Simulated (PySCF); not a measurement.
Species: C₂H₇GeNS₂.
Atom-mapped SMILES: `[NH2:1][GeH:2]1[S:3][CH2:4][CH2:5][S:6]1` (hydrogens: H7, H8 on N1; H9 on Ge2; H10, H11 on C4; H12, H13 on C5)

Method: core-valence-separated Tamm–Dancoff BHandHLYP/aug-pcX-1 (pcseg-1 on H, def2-SVPD on Ge, def2-SVPD on S) in PySCF, non-relativistic, gas phase, PBE0-D3(BJ)/def2-SVP geometry.

Computed nitrogen K-edge spectrum, Gaussian lines of 0.5 eV full width, highest printed point 100; it ends one width below the last computed root. Absolute energies from this functional tend to lie a few eV below measured edges; no shift was applied.

```csv
photon energy (eV),absorption
398.4,0
398.5,2
398.6,4
398.7,10
398.8,17
398.9,25
399.0,29
399.1,27
399.2,23
399.3,21
399.4,27
399.5,45
399.6,69
399.7,90
399.8,100
399.9,100
400.0,96
400.1,95
400.2,95
400.3,91
400.4,82
400.5,70
400.6,57
400.7,45
400.8,35
400.9,27
401.0,19
401.1,11
401.2,7
401.3,6
401.4,8
401.5,11
```

Task: Where are the maxima, and which lines make them up?

Result: 2 maxima:
- 399.0 eV: N1 (nitrogen bonded to Ge and 2 H), 399.01 eV, f = 0.011, 99 % of the height at the exact maximum
- 399.8 eV: N1 (nitrogen bonded to Ge and 2 H), 399.75 eV, f = 0.034, 79 % of the height at the exact maximum; N1 (nitrogen bonded to Ge and 2 H), 400.16 eV, f = 0.025, 20 % of the height at the exact maximum

Further lines of some strength in the range: N1, 400.46 eV, f = 0.018; N1, 400.84 eV, f = 0.009.

Roots within 0.03 eV on the same or equivalent atoms count as one line; shares under 12 % aren't listed.

Vibrational structure and lifetime widths aren't in the curve. The ionisation threshold wasn't computed; near and above it a finite basis only mimics Rydberg series and continuum. Relativistic effects, spin–orbit coupling among them, are left out although an element past zinc is present.

Hardware: Arm Neoverse V2, one thread (shared host). Cost: 21 s of wall time.

One conformer stands for the species.
